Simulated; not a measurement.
Values are calculated unless marked as measured or tabulated.
Correlation energies from several functionals, in hartree. Species: Pd42+ [He] 2s2; He [He]; Cs51+ [He] 2s2. Code: a radial shooting solver on a logarithmic mesh with Libxc functionals. Model: non-relativistic Kohn-Sham, PBE, spin-polarised, spherical densities, point nucleus. Every spin shell is full or empty, so the densities are truly spherical. Functionals are evaluated on that one density, not self-consistently.

| functional | Pd42+ | He | Cs51+ |
|---|---|---|---|
| PW92 | -0.51243 | -0.11173 | -0.53377 |
| Chachiyo | -0.50928 | -0.10869 | -0.53098 |
| PBE | -0.11236 | -0.041064 | -0.11267 |
| LYP | -0.14260 | -0.043690 | -0.14319 |
| P86 | -0.35210 | -0.042972 | -0.38705 |
| TPSS | -0.11472 | -0.042310 | -0.11506 |
| SCAN | -0.12188 | -0.037704 | -0.12269 |
| Tao-Mo | -0.091008 | -0.028575 | -0.091368 |

Run times: 3 timed runs behind this took 0.06 to 0.07 s of wall time each, on one thread (processor not recorded).
